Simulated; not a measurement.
Ideal-gas functions of `Br[SiH]1N[SiH2]1` at 500 K and 1 bar, from a frequency run at PBE0-D4/def2-TZVP.

Molar mass 154.12 g/mol, point group C1 (symmetry number 1), electronic degeneracy 1, moments of inertia 57.533, 432.431, 447.818 u Å². Harmonic wavenumbers (cm⁻¹, unscaled): 117, 191, 339, 428, 516, 532, 565, 647, 731, 761, 804, 934, 971, 1013, 2212, 2223, 2238, 3636.

Use S(trans) = R[1.5 ln M + 2.5 ln T − 1.1517]; rotational temperatures θ = 24.2544 K / I; S(rot) = R[ln(√π/σ · √(T³/θAθBθC)) + 1.5]; for each mode x = 1.438777 ν̃/T, S = R[x/(eˣ − 1) − ln(1 − e⁻ˣ)] and H = RT x/(eˣ − 1); 1 cm⁻¹ = 0.0119627 kJ/mol; R = 8.31446 J/(mol·K).

Problem. By hand: the entropy, in J/(mol·K).

Solution. Translation 182.4. Rotation: θ = 0.4216, 0.0561, 0.0542 K, giving 122.4. Vibration, mode by mode: 17.41, 13.39, 8.84, 7.09, 5.75, 5.54, 5.13, 4.25, 3.51, 3.28, 2.98, 2.22, 2.04, 1.85, 0.11, 0.10, 0.10, 0.00, in all 83.6. Electronic 0.0. Sum 388.4 J/(mol·K).

Problem. By hand: H − E and G − E in kJ/mol, counted from the electronic energy.

Solution. Zero-point energy ½ × 18858 × 0.0119627 = 112.8; thermal vibration 23.6; translation, rotation and pV give 4 RT = 16.6. H − E = 153.0 kJ/mol, and G − E = 153.0 − 500 × 388.4/1000 = -41.2 kJ/mol.

Vibration gives 22 % of the entropy, 17.4 J/(mol·K) of it from the mode under 150 cm⁻¹: soft modes count most, and the harmonic formula is weakest for them. The sum counts one conformer and one mirror image; others add a mixing term.

Wall-clock times of runs on this molecule (8 atoms): PBE0-D4/def2-TZVP relaxation, 20 s; PBE0-D4/def2-TZVP vibrational analysis, 82 s. They ran on 4 threads of Intel Xeon Platinum 8488C. The hosts were shared, and the program was a development build.
